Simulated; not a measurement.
## Molecular dynamics of FGe2H7S

Input file:

```yaml
crystal:
  periodic: [false, false, false]
  atoms:
    - { symbol: Ge, position_ang: [-0.029932, -0.217865, -0.110845] }
    - { symbol: F, position_ang: [0.153233, -0.096557, 1.944337] }
    - { symbol: H, position_ang: [1.311516, 0.212205, -0.682643] }
    - { symbol: H, position_ang: [-0.888792, 1.042447, 0.102667] }
    - { symbol: Ge, position_ang: [-1.362557, -1.98848, -1.159774] }
    - { symbol: H, position_ang: [-2.088199, -2.748701, -0.047632] }
    - { symbol: H, position_ang: [-2.397679, -1.337023, -2.089926] }
    - { symbol: H, position_ang: [-0.440545, -2.914387, -1.948175] }
    - { symbol: S, position_ang: [1.469673, -2.287068, 1.087997] }
    - { symbol: H, position_ang: [0.500319, -3.163917, 1.372938] }
    - { symbol: H, position_ang: [0.738562, -0.924352, 2.006956] }
basis:
  gaussian: { orbitals: def2-SVP }
hamiltonian:
  xc: hf
md:
  timestep: 0.5
  n_steps: 200
  ensemble: nve
  temperature: 300.0
  initial_velocities: maxwell_boltzmann
  seed: 8113
```

Run as:

```bash
$ dft run input.yaml --threads 4 --pin off --max-ram 5120MiB --backend cpu --events-out ev --progress --plain --runs-dir out
```

It starts at the highest image of a converged band. Of that band: Neighbouring images differ by up to 1.7 eV, so the band resolves the path poorly. A vibrational analysis at the climbing image gives one clearly imaginary mode, 394i cm⁻¹: a first-order saddle point.

Output, in part (one step line in 3, the closing report, with atoms numbered from 0):

```
md step     0: t =     0.00 fs  T =   300.0 K  F+E_penalty+E_count = -126560.17404579 eV  E_kin = 0.349002 eV  conserved = -126559.82504379 eV  (34 SCF iters)
md step     3: t =     1.50 fs  T =   262.9 K  F+E_penalty+E_count = -126560.13033025 eV  E_kin = 0.305858 eV  conserved = -126559.82447184 eV  (35 SCF iters)
md step     6: t =     3.00 fs  T =   210.7 K  F+E_penalty+E_count = -126560.06902136 eV  E_kin = 0.245168 eV  conserved = -126559.82385370 eV  (35 SCF iters)
md step     9: t =     4.50 fs  T =   203.6 K  F+E_penalty+E_count = -126560.06130537 eV  E_kin = 0.236896 eV  conserved = -126559.82440939 eV  (35 SCF iters)
md step    12: t =     6.00 fs  T =   192.6 K  F+E_penalty+E_count = -126560.04875272 eV  E_kin = 0.224117 eV  conserved = -126559.82463560 eV  (36 SCF iters)
md step    15: t =     7.50 fs  T =   149.6 K  F+E_penalty+E_count = -126559.99833133 eV  E_kin = 0.174051 eV  conserved = -126559.82428032 eV  (35 SCF iters)
md step    18: t =     9.00 fs  T =   110.4 K  F+E_penalty+E_count = -126559.95238681 eV  E_kin = 0.128394 eV  conserved = -126559.82399258 eV  (36 SCF iters)
md step    21: t =    10.50 fs  T =   107.2 K  F+E_penalty+E_count = -126559.94884536 eV  E_kin = 0.124714 eV  conserved = -126559.82413168 eV  (36 SCF iters)
md step    24: t =    12.00 fs  T =   125.2 K  F+E_penalty+E_count = -126559.97012108 eV  E_kin = 0.145614 eV  conserved = -126559.82450667 eV  (35 SCF iters)
md step    27: t =    13.50 fs  T =   131.0 K  F+E_penalty+E_count = -126559.97665758 eV  E_kin = 0.152382 eV  conserved = -126559.82427544 eV  (36 SCF iters)
md step    30: t =    15.00 fs  T =   145.1 K  F+E_penalty+E_count = -126559.99299077 eV  E_kin = 0.168805 eV  conserved = -126559.82418541 eV  (35 SCF iters)
md step    33: t =    16.50 fs  T =   172.1 K  F+E_penalty+E_count = -126560.02491058 eV  E_kin = 0.200261 eV  conserved = -126559.82464957 eV  (35 SCF iters)
md step    36: t =    18.00 fs  T =   169.7 K  F+E_penalty+E_count = -126560.02182743 eV  E_kin = 0.197393 eV  conserved = -126559.82443461 eV  (36 SCF iters)
md step    39: t =    19.50 fs  T =   154.2 K  F+E_penalty+E_count = -126560.00350965 eV  E_kin = 0.179445 eV  conserved = -126559.82406488 eV  (35 SCF iters)
md step    42: t =    21.00 fs  T =   163.0 K  F+E_penalty+E_count = -126560.01379409 eV  E_kin = 0.189573 eV  conserved = -126559.82422094 eV  (36 SCF iters)
md step    45: t =    22.50 fs  T =   179.5 K  F+E_penalty+E_count = -126560.03351316 eV  E_kin = 0.208831 eV  conserved = -126559.82468171 eV  (36 SCF iters)
md step    48: t =    24.00 fs  T =   157.5 K  F+E_penalty+E_count = -126560.00790964 eV  E_kin = 0.183264 eV  conserved = -126559.82464535 eV  (36 SCF iters)
md step    51: t =    25.50 fs  T =   108.6 K  F+E_penalty+E_count = -126559.95019728 eV  E_kin = 0.126326 eV  conserved = -126559.82387170 eV  (36 SCF iters)
md step    54: t =    27.00 fs  T =   108.9 K  F+E_penalty+E_count = -126559.95071591 eV  E_kin = 0.126704 eV  conserved = -126559.82401219 eV  (36 SCF iters)
md step    57: t =    28.50 fs  T =   144.5 K  F+E_penalty+E_count = -126559.99291546 eV  E_kin = 0.168134 eV  conserved = -126559.82478144 eV  (34 SCF iters)
md step    60: t =    30.00 fs  T =   138.8 K  F+E_penalty+E_count = -126559.98599122 eV  E_kin = 0.161447 eV  conserved = -126559.82454468 eV  (35 SCF iters)
md step    63: t =    31.50 fs  T =   109.1 K  F+E_penalty+E_count = -126559.95081823 eV  E_kin = 0.126870 eV  conserved = -126559.82394822 eV  (34 SCF iters)
md step    66: t =    33.00 fs  T =   118.0 K  F+E_penalty+E_count = -126559.96119990 eV  E_kin = 0.137292 eV  conserved = -126559.82390750 eV  (34 SCF iters)
md step    69: t =    34.50 fs  T =   169.9 K  F+E_penalty+E_count = -126560.02216101 eV  E_kin = 0.197671 eV  conserved = -126559.82448967 eV  (35 SCF iters)
md step    72: t =    36.00 fs  T =   204.2 K  F+E_penalty+E_count = -126560.06234394 eV  E_kin = 0.237567 eV  conserved = -126559.82477655 eV  (34 SCF iters)
md step    75: t =    37.50 fs  T =   196.3 K  F+E_penalty+E_count = -126560.05257098 eV  E_kin = 0.228398 eV  conserved = -126559.82417266 eV  (35 SCF iters)
md step    78: t =    39.00 fs  T =   203.0 K  F+E_penalty+E_count = -126560.06031404 eV  E_kin = 0.236171 eV  conserved = -126559.82414302 eV  (35 SCF iters)
md step    81: t =    40.50 fs  T =   230.6 K  F+E_penalty+E_count = -126560.09276725 eV  E_kin = 0.268241 eV  conserved = -126559.82452641 eV  (35 SCF iters)
md step    84: t =    42.00 fs  T =   241.9 K  F+E_penalty+E_count = -126560.10577457 eV  E_kin = 0.281454 eV  conserved = -126559.82432023 eV  (35 SCF iters)
md step    87: t =    43.50 fs  T =   254.8 K  F+E_penalty+E_count = -126560.12032849 eV  E_kin = 0.296426 eV  conserved = -126559.82390253 eV  (35 SCF iters)
md step    90: t =    45.00 fs  T =   316.0 K  F+E_penalty+E_count = -126560.19136906 eV  E_kin = 0.367655 eV  conserved = -126559.82371411 eV  (35 SCF iters)
md step    93: t =    46.50 fs  T =   444.6 K  F+E_penalty+E_count = -126560.34189802 eV  E_kin = 0.517199 eV  conserved = -126559.82469925 eV  (34 SCF iters)
md step    96: t =    48.00 fs  T =   534.8 K  F+E_penalty+E_count = -126560.44987603 eV  E_kin = 0.622194 eV  conserved = -126559.82768166 eV  (35 SCF iters)
md step    99: t =    49.50 fs  T =   409.2 K  F+E_penalty+E_count = -126560.29990114 eV  E_kin = 0.476005 eV  conserved = -126559.82389634 eV  (36 SCF iters)
md step   102: t =    51.00 fs  T =   514.3 K  F+E_penalty+E_count = -126560.42122870 eV  E_kin = 0.598265 eV  conserved = -126559.82296327 eV  (35 SCF iters)
md step   105: t =    52.50 fs  T =   884.9 K  F+E_penalty+E_count = -126560.85906764 eV  E_kin = 1.029409 eV  conserved = -126559.82965858 eV  (35 SCF iters)
md step   108: t =    54.00 fs  T =   890.9 K  F+E_penalty+E_count = -126560.86255485 eV  E_kin = 1.036466 eV  conserved = -126559.82608873 eV  (35 SCF iters)
md step   111: t =    55.50 fs  T =   774.9 K  F+E_penalty+E_count = -126560.72475019 eV  E_kin = 0.901510 eV  conserved = -126559.82324002 eV  (35 SCF iters)
md step   114: t =    57.00 fs  T =   860.5 K  F+E_penalty+E_count = -126560.82425033 eV  E_kin = 1.001037 eV  conserved = -126559.82321354 eV  (36 SCF iters)
md step   117: t =    58.50 fs  T =  1156.6 K  F+E_penalty+E_count = -126561.17122052 eV  E_kin = 1.345478 eV  conserved = -126559.82574301 eV  (34 SCF iters)
md step   120: t =    60.00 fs  T =  1376.9 K  F+E_penalty+E_count = -126561.43131130 eV  E_kin = 1.601833 eV  conserved = -126559.82947864 eV  (35 SCF iters)
md step   123: t =    61.50 fs  T =  1215.2 K  F+E_penalty+E_count = -126561.23869433 eV  E_kin = 1.413748 eV  conserved = -126559.82494678 eV  (36 SCF iters)
md step   126: t =    63.00 fs  T =  1165.3 K  F+E_penalty+E_count = -126561.17857039 eV  E_kin = 1.355614 eV  conserved = -126559.82295617 eV  (33 SCF iters)
md step   129: t =    64.50 fs  T =  1358.9 K  F+E_penalty+E_count = -126561.41086470 eV  E_kin = 1.580912 eV  conserved = -126559.82995229 eV  (34 SCF iters)
md step   132: t =    66.00 fs  T =  1172.9 K  F+E_penalty+E_count = -126561.19062454 eV  E_kin = 1.364441 eV  conserved = -126559.82618366 eV  (35 SCF iters)
md step   135: t =    67.50 fs  T =   870.7 K  F+E_penalty+E_count = -126560.83614353 eV  E_kin = 1.012906 eV  conserved = -126559.82323771 eV  (24 SCF iters)
md step   138: t =    69.00 fs  T =   794.1 K  F+E_penalty+E_count = -126560.74676111 eV  E_kin = 0.923794 eV  conserved = -126559.82296737 eV  (24 SCF iters)
md step   141: t =    70.50 fs  T =   979.8 K  F+E_penalty+E_count = -126560.96489708 eV  E_kin = 1.139848 eV  conserved = -126559.82504943 eV  (24 SCF iters)
md step   144: t =    72.00 fs  T =  1181.9 K  F+E_penalty+E_count = -126561.20368312 eV  E_kin = 1.374913 eV  conserved = -126559.82876983 eV  (25 SCF iters)
md step   147: t =    73.50 fs  T =  1085.7 K  F+E_penalty+E_count = -126561.08825378 eV  E_kin = 1.262994 eV  conserved = -126559.82525997 eV  (24 SCF iters)
md step   150: t =    75.00 fs  T =  1117.4 K  F+E_penalty+E_count = -126561.12228842 eV  E_kin = 1.299889 eV  conserved = -126559.82239926 eV  (24 SCF iters)
md step   153: t =    76.50 fs  T =  1457.4 K  F+E_penalty+E_count = -126561.52537526 eV  E_kin = 1.695463 eV  conserved = -126559.82991177 eV  (25 SCF iters)
md step   156: t =    78.00 fs  T =  1437.4 K  F+E_penalty+E_count = -126561.49847597 eV  E_kin = 1.672142 eV  conserved = -126559.82633378 eV  (24 SCF iters)
md step   159: t =    79.50 fs  T =  1270.4 K  F+E_penalty+E_count = -126561.30161971 eV  E_kin = 1.477946 eV  conserved = -126559.82367368 eV  (35 SCF iters)
md step   162: t =    81.00 fs  T =  1257.0 K  F+E_penalty+E_count = -126561.28611409 eV  E_kin = 1.462374 eV  conserved = -126559.82374032 eV  (35 SCF iters)
md step   165: t =    82.50 fs  T =  1398.7 K  F+E_penalty+E_count = -126561.45277440 eV  E_kin = 1.627217 eV  conserved = -126559.82555697 eV  (25 SCF iters)
md step   168: t =    84.00 fs  T =  1476.8 K  F+E_penalty+E_count = -126561.54684926 eV  E_kin = 1.717964 eV  conserved = -126559.82888571 eV  (25 SCF iters)
md step   171: t =    85.50 fs  T =  1224.2 K  F+E_penalty+E_count = -126561.24938779 eV  E_kin = 1.424148 eV  conserved = -126559.82523991 eV  (28 SCF iters)
md step   174: t =    87.00 fs  T =  1106.3 K  F+E_penalty+E_count = -126561.10919701 eV  E_kin = 1.286947 eV  conserved = -126559.82224968 eV  (24 SCF iters)
md step   177: t =    88.50 fs  T =  1322.2 K  F+E_penalty+E_count = -126561.36786101 eV  E_kin = 1.538121 eV  conserved = -126559.82974033 eV  (25 SCF iters)
md step   180: t =    90.00 fs  T =  1199.4 K  F+E_penalty+E_count = -126561.22113051 eV  E_kin = 1.395283 eV  conserved = -126559.82584755 eV  (25 SCF iters)
md step   183: t =    91.50 fs  T =   977.4 K  F+E_penalty+E_count = -126560.96014671 eV  E_kin = 1.137033 eV  conserved = -126559.82311399 eV  (25 SCF iters)
md step   186: t =    93.00 fs  T =   967.8 K  F+E_penalty+E_count = -126560.94910495 eV  E_kin = 1.125873 eV  conserved = -126559.82323163 eV  (25 SCF iters)
md step   189: t =    94.50 fs  T =  1167.0 K  F+E_penalty+E_count = -126561.18286171 eV  E_kin = 1.357562 eV  conserved = -126559.82529970 eV  (25 SCF iters)
md step   192: t =    96.00 fs  T =  1328.4 K  F+E_penalty+E_count = -126561.37438481 eV  E_kin = 1.545397 eV  conserved = -126559.82898735 eV  (24 SCF iters)
md step   195: t =    97.50 fs  T =  1155.2 K  F+E_penalty+E_count = -126561.16906015 eV  E_kin = 1.343948 eV  conserved = -126559.82511192 eV  (24 SCF iters)
md step   198: t =    99.00 fs  T =  1125.8 K  F+E_penalty+E_count = -126561.13214187 eV  E_kin = 1.309720 eV  conserved = -126559.82242156 eV  (24 SCF iters)
md step   200: t =   100.00 fs  T =  1346.2 K  F+E_penalty+E_count = -126561.39490023 eV  E_kin = 1.566072 eV  conserved = -126559.82882822 eV  (29 SCF iters)
Total energy: -126561.39490023 eV, -4651.0454761888 hartree
Atom 0 at    -0.220519     0.020109    -0.166670 Å, force     0.679289     0.152953     3.158830 eV/Å
Atom 1 at    -0.031462     0.203251     1.696715 Å, force    -0.833823    -0.323518    -2.915516 eV/Å
Atom 2 at     1.237605    -0.110064    -0.491313 Å, force     0.579309     0.054604    -0.401434 eV/Å
Atom 3 at    -0.753089     1.336654    -0.682766 Å, force    -0.315601     0.308552     0.067291 eV/Å
Atom 4 at    -1.293410    -1.979397    -1.099796 Å, force    -0.213252     0.743041    -0.084920 eV/Å
Atom 5 at    -2.432239    -2.580518    -0.264289 Å, force     0.139532    -0.037227    -0.193624 eV/Å
Atom 6 at    -1.781242    -1.386542    -2.457973 Å, force    -0.036352    -0.408610     0.313784 eV/Å
Atom 7 at    -0.104866    -2.898060    -1.337442 Å, force    -0.129315    -0.335935    -0.050781 eV/Å
Atom 8 at     1.770035    -2.923792     1.241764 Å, force    -1.994405     0.855064    -1.102202 eV/Å
Atom 9 at     0.715868    -3.728408     1.510493 Å, force     0.248675     0.437274    -0.204160 eV/Å
Atom 10 at     2.531272    -3.667405     1.914697 Å, force     1.875942    -1.446198     1.412731 eV/Å
Dipole moment:    -0.195959    -0.499726    -0.481248 e Å
```

The run went to its last step. The conserved energy stayed within 0.45 meV per atom of its start (net change -0.34 meV per atom), so the integration is sound. The kinetic energy rose, since the run started high on the potential surface and went downhill. It ends in pieces (FGe2H5 + H2S), so much of that is their flight and rotation, not heat. A run of 0.1 ps of so small a system gives no equilibrium averages. The orbitals stay closed-shell, which can raise the energy where a bond breaks towards radicals; this wasn't checked here.

Between its relaxed ends the band would form Ge1–S9, F2–H11 and break Ge1–F2, S9–H11. These pairs go: Ge1–S9 2.82 → 3.82 Å, F2–H11 1.02 → 4.65 Å, Ge1–F2 2.07 → 1.88 Å, S9–H11 1.80 → 1.26 Å. In the last frame they stand as before the step (other bonds may differ from the relaxed reactants and products). It ends as FGe2H5 + H2S. Pairs count as bonded within 1.25 times the sum of covalent radii (0.12 Å more for H–H).

Last frame:

```xyz
11
Properties=species:S:1:pos:R:3
Ge -0.221 0.020 -0.167
F -0.032 0.203 1.697
H 1.238 -0.110 -0.491
H -0.753 1.337 -0.683
Ge -1.293 -1.979 -1.100
H -2.432 -2.580 -0.264
H -1.781 -1.387 -2.458
H -0.105 -2.898 -1.337
S 1.770 -2.924 1.242
H 0.716 -3.728 1.510
H 2.531 -3.667 1.915
```

Run time: 3.5 min on 4 threads of Intel(R) Xeon(R) 6975P-C (Granite Rapids), on a shared host, peak memory 0.4 GiB.
